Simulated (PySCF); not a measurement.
# Calculated properties of `CC1=CC=CN=C1`

Species: C6H7N.
Structure used (PBE0-D3(BJ)/def2-SVP), in Å, numbered top down from 1:
```
atom  x, y, z in Å
C1    -2.048    0.155    0.078
C2    -0.560   -0.020    0.022
C3     0.325    1.031    0.280
C4     1.697    0.800    0.241
C5     2.145   -0.485   -0.060
N6     1.322   -1.498   -0.315
C7     0.015   -1.263   -0.275
H8    -2.560   -0.548   -0.595
H9    -2.344    1.176   -0.201
H10   -2.428   -0.031    1.096
H11   -0.062    2.028    0.509
H12    2.410    1.604    0.437
H13    3.219   -0.703   -0.099
H14   -0.638   -2.117   -0.497
```

Some functional groups and rings: pyridine-type ring nitrogen.

From PBE0-D3(BJ)/def2-SVP geometry optimisation, gas phase (PySCF):

| Quantity | Value |
| --- | --- |
| Rotational constants A, B, C | 5.719, 2.588, 1.802 GHz |

From CAM-B3LYP/def2-SVPD ground state, ΔSCF and vertical TDDFT (core frozen in the response) (PySCF):

| Property | Result |
| --- | --- |
| Dipole moment | 2.53 D |
| HOMO energy | -8.55 eV |
| LUMO energy | 0.29 eV |
| HOMO–LUMO gap | 8.84 eV |
| Lowest singlet excitation | 5.01 eV (247 nm, f = 0.005) |
| Strongest line among the 10 lowest singlet transitions | S7 at 7.33 eV (169 nm, f = 0.505) |
| Lowest triplet excitation (Tamm–Dancoff) | 4.17 eV |
| Static isotropic polarisability | 74.9 au |
| Vertical ionisation energy | 9.31 eV |
| Electronic spatial extent ⟨r²⟩ about the centre of nuclear charge | 692 bohr² |

**HF/pcSseg-2 ground state and GIAO shieldings, non-relativistic (PySCF)**

| Property | Result |
| --- | --- |
| 13C chemical shifts (computed TMS as zero) by class | 162.9 (C7), 159.4 (C5), 149.4 (C3), 139.9 (C2), 129.2 (C4), 18.6 (C1) ppm |
| 1H chemical shifts (computed TMS as zero) by class | 8.81 (H14), 8.69 (H13), 7.85 (H11), 7.25 (H12), 2.41 (H8/H9/H10) ppm |
| Isotropic shieldings of nuclei other than C and H, by class | -107 (N6) ppm |

B3LYP/pcJ-1 indirect spin-spin coupling, non-relativistic, gas phase; spin–dipole term left out for some pairs (PySCF):

| Item | Value |
| --- | --- |
| Largest of the computed one-bond spin–spin couplings (means over like bonds) | 13C–1H +186.9 (C5–H13), 13C–1H +183.6 (C7–H14), 13C–1H +169.4 (C4–H12), 13C–1H +164.8 (C3–H11), 13C–1H +133.6 (C1–H8 and 2 like it), 13C–13C +60.3 (C3–C4), 13C–13C +60.2 (C2–C3), 13C–13C +59.0 (C4–C5) Hz |

delta-SCF UKS SCAN, pcX-2 on the ionised atom, pcseg-1 elsewhere, spin-free X2C (PySCF):

| Quantity | Value |
| --- | --- |
| Core binding energies | C1s 290.5 (C4), C1s 290.7 (C2), C1s 290.7 (C3), C1s 291.0 (C7), C1s 291.0 (C1), C1s 291.0 (C5), N1s 404.4 (N6) eV |

Monoisotopic mass from the formula: 93.0578 u.

The largest Löwdin shares of the HOMO are 0.21 on C2, 0.20 on C5, 0.18 on C7 and 0.15 on C4. In atomic units the dipole is 1.00 e·bohr (1 au = 2.5417 D). With B = h/(8π²I), that is 505.379 GHz u Å² over I, the principal moments of inertia are 88.4, 195.3 and 280.5 u Å² (most abundant isotopes); the inertial defect Ic − Ia − Ib is -3.2 u Å² (zero for a rigid planar frame, negative otherwise). S1 lies 3.83 eV below the HOMO–LUMO gap; its leading configuration is HOMO−1→LUMO, weight 0.97. The principal polarisabilities are 48.0, 80.3 and 96.5 au; their mean is the isotropic value. The ΔSCF ionisation energy exceeds −ε(HOMO) by 0.76 eV with CAM-B3LYP. The polarisability is 11.11 Å³ as a volume (1 au = 0.148185 Å³), or 1.50 au for each of the 50 electrons. The rotational constants make it an asymmetric top with κ = (2B − A − C)/(A − C) = -0.60, nearer the prolate limit (−1).

 NMR classes are plain means over equivalent atoms (diastereotopic ones count apart unless rotation or inversion swaps them), as if these changed places fast; in this geometry the members of some classes differ.

For the NMR shielding job (HF/pcSseg-2), on Arm Neoverse V1, one thread, no GPU (shared host), this took 38 s wall and 1.5 GiB of memory at its peak.
